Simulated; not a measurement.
Redistribution: C2H7Sb + In(CH3)Cl2 → SbH2(CH3) + C2H5Cl2In

Gas-phase species: C2H7Sb `C[CH2][SbH2]`, singlet; In(CH3)Cl2, singlet; SbH2(CH3), singlet; C2H5Cl2In `C[CH2][In]([Cl])[Cl]`, singlet. The partners trade CH3 for H; both sit on C, so the bond types are kept.

Shapes, held fixed at every level: PBE0-D4/def2-TZVP. Flexible molecules stand in one conformer, not always the lowest. Programs: an electronic-structure code. Electronic energies: no zero-point or thermal term.

```
                level                    kind  ΔE (kJ/mol)  less CCSD(T)/def2-TZVPP core time (sum over the molecules)
    PBE-D4/def2-TZVPP                     GGA         +3.9                     -2.2                               35 s
  B3LYP-D4/def2-TZVPP           global hybrid         +4.1                     -2.0                               76 s
   PBE0-D4/def2-TZVPP           global hybrid         +5.0                     -1.1                               49 s
r2SCAN0-D4/def2-TZVPP           global hybrid         +5.3                     -0.8                               68 s
   wB97M-V/def2-TZVPP  range-separated hybrid         +5.8                     -0.3                            2.5 min
    B2PLYP/def2-TZVPP           double hybrid         +4.7                     -1.4                               67 s
       MP2/def2-TZVPP     perturbation theory         +6.9                     +0.8                                  –
   CCSD(T)/def2-TZVPP   coupled cluster or CI         +6.1                      0.0                                  –
```

The highest level, CCSD(T)/def2-TZVPP, gives ΔE = +6.1 kJ/mol; the levels span +3.9 to +6.9. The column of differences is taken from that level and isn't an error. No measured value is set beside it here. For atoms past krypton def2 sets carry core potentials with scalar relativity. Outer-core shells of In, Sb are correlated, in sets that cover them unevenly. Core time is wall time times threads, on shared x86 and Arm servers, and rough.

Timing: 30 timed runs behind this (inputs of 7 to 10 atoms) took 1.3 s to 3 min of wall time each (median 7 s), on 2 to 4 threads of AMD EPYC 7R13 or Arm Neoverse V1 (where recorded), plus one NVIDIA H100 GPU for one of the runs. Of these: PBE-D4/def2-TZVPP single point (4 runs), 1.3 to 8 s each on 2 to 4 threads; PBE0-D4/def2-TZVP vibrational analysis (2 runs), 37 s to 3 min each on 2 threads. Each time covers all that its run computed. Some hosts and some GPUs were shared with other jobs. The program was a development build.
